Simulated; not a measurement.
Sg+, 105 electrons, occupied as [Rn] 5f14 6d2.75 7s2 7p0.25 (fractional occupations, a model configuration).

Calculated with a radial shooting solver on a logarithmic mesh with Libxc functionals: scalar-relativistic Kohn-Sham, LDA (Slater exchange, Perdew-Wang correlation), spin-polarised, spherical densities, finite nucleus; open shells are filled with parallel spins first (spin-orbit coupling, left out, can overturn this in heavy ions); Fermi nuclear charge, rms radius 5.97 fm (estimated from 0.836 A^(1/3) + 0.57 fm).

Energy parts (eV):
| part | energy |
|---|---|
| total | -1100292.23 |
| kinetic | 1393309.97 |
| electron-nucleus | -2875643.19 |
| Hartree | 398232.17 |
| exchange-correlation | -16191.18 |

Orbitals (lengths in bohr, moments of r in powers of bohr):
orbital	occ.	eigenvalue (eV)	<r^2>
1s up	1	-165592.2	0.0001704
1s down	1	-165592.2	0.0001704
2s up	1	-32832.07	0.002495
2s down	1	-32832.01	0.002495
2p up	3	-25607.50	0.002456
2p down	3	-25607.45	0.002456
3s up	1	-8662.038	0.01611
3s down	1	-8662.013	0.01611
3p up	3	-6716.758	0.01855
3p down	3	-6716.732	0.01855
3d up	5	-5390.078	0.01570
3d down	5	-5390.037	0.01570
4s up	1	-2395.795	0.07237
4s down	1	-2395.745	0.07237
4p up	3	-1764.498	0.08885
4p down	3	-1764.449	0.08885
4d up	5	-1259.292	0.09579
4d down	5	-1259.235	0.09579
4f up	7	-768.3489	0.08824
4f down	7	-768.2966	0.08823
5s up	1	-589.0899	0.2858
5s down	1	-588.9815	0.2858
5p up	3	-381.9697	0.3766
5p down	3	-381.8681	0.3766
5d up	5	-203.2903	0.4968
5d down	5	-203.1729	0.4964
5f up	7	-40.0422	0.8858
5f down	7	-39.7175	0.8751
6s up	1	-101.2390	1.304
6s down	1	-100.6290	1.295
6p up	3	-51.0086	2.098
6p down	3	-49.9048	2.076
6d up	2.75	-13.3744	5.206
6d down	0	-11.9011	5.392
7s up	1	-15.4567	8.388
7s down	1	-14.1657	8.777
7p up	0.25	-7.6306	16.55
7p down	0	-6.9113	17.97

The highest occupied level is 7p up at -7.631 eV. The configuration is held as typed, so some empty levels lie below it. The electron density at the nucleus is 2.33e+07 e/bohr^3 (large components only).

Timing: the run behind this took 0.46 s of wall time on one thread (processor not recorded).
